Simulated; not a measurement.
Reactions of C2H6ClFSi, SMILES `FC(Cl)C[SiH3]`.

Calculated with an electronic-structure code (gas phase, PBE0-D4/def2-TZVP geometries, no zero-point term in ΔE). CCSD(T)/CBS adds triple-zeta CCSD(T) − MP2 to the extrapolated MP2 energy (def2 sets, frozen cores). This one scheme is used for every species. DFT in def2-TZVPP. B3LYP here is the variant with VWN-RPA as its local correlation; programs differ in this. For As, Br, Ga, Ge outer-core shells are correlated without core-valence functions, which leaves a few kJ/mol of doubt a bond. Scalar relativity is left out up to krypton. Each species was taken in one conformer, which may not be the lowest. Close contacts that the SMILES don't draw, and that count in the energies: H···Al 2.00 Å in `C[SiH]([AlH2])N[SiH3]`.

```csv
reaction,ωB97X-V (kJ/mol),B3LYP-D4 (kJ/mol),HF/CBS(def2) (kJ/mol)
`FC(Cl)C[SiH3]` + `[SiH3]C#CS` → `[SiH3]C#CS[SiH3]` + `CC(F)Cl`,-69,-72,-74
`FC(Cl)C[SiH3]` + `[OH][Ga]([OH])[Br]` → `[OH][Ga]([Br])[O][SiH3]` + `CC(F)Cl`,-108,-112,-136
`FC(Cl)C[SiH3]` + `[CH3][GaH2]` → `[SiH3]C[CH2][GaH2]` + `FCCl`,33,30,46
`FC(Cl)C[SiH3]` + `CN[SiH2]F` → `CN([SiH3])[SiH2]F` + `CC(F)Cl`,-59,-61,-66
`FC(Cl)C[SiH3]` + H₂O → `OC(F)Cl` + `C[SiH3]`,-1,-1,-9
`FC(Cl)C[SiH3]` + `B[N](C)[GeH3]` → `C[N]([SiH3])[GeH3]` + `BCC(F)Cl`,89,93,73
`FC(Cl)C[SiH3]` + H₂ → `C[SiH3]` + `FCCl`,-48,-50,-74
`FC(Cl)C[SiH3]` + `C[SiH](N)[AlH2]` → `C[SiH]([AlH2])N[SiH3]` + `CC(F)Cl`,-83,-85,-79
`FC(Cl)C[SiH3]` + HBr → `FC(Cl)CBr` + SiH₄,53,53,52
`FC(Cl)C[SiH3]` + `O[AsH2]` → `[SiH3]O[AsH2]` + `CC(F)Cl`,-102,-105,-127
```

(1) Give the CCSD(T)/CBS values in the same order. (Estimate.)

Largest T1 diagnostic: 0.013, for `[SiH3]C#CS`.

## Answers

(1) The calculation gave: -72, -109, 28, -62, 12, 92, -46, -85, 54, -103 kJ/mol.

Wall times of runs on species here (2 to 15 atoms): PBE0-D4/def2-TZVPP single point (25 runs), 0.05 to 20 s each on 2 to 4 threads, plus one NVIDIA H100 GPU for one of the runs; PBE0-D4/def2-TZVP vibrational analysis (18 runs), 0.15 s to 9.5 min each on 2 to 4 threads, plus one NVIDIA H100 GPU for 2 of the runs. They ran on various AMD EPYC, Arm Neoverse and Intel Xeon processors (where recorded). Some hosts and some GPUs were shared, and the program was a development build.
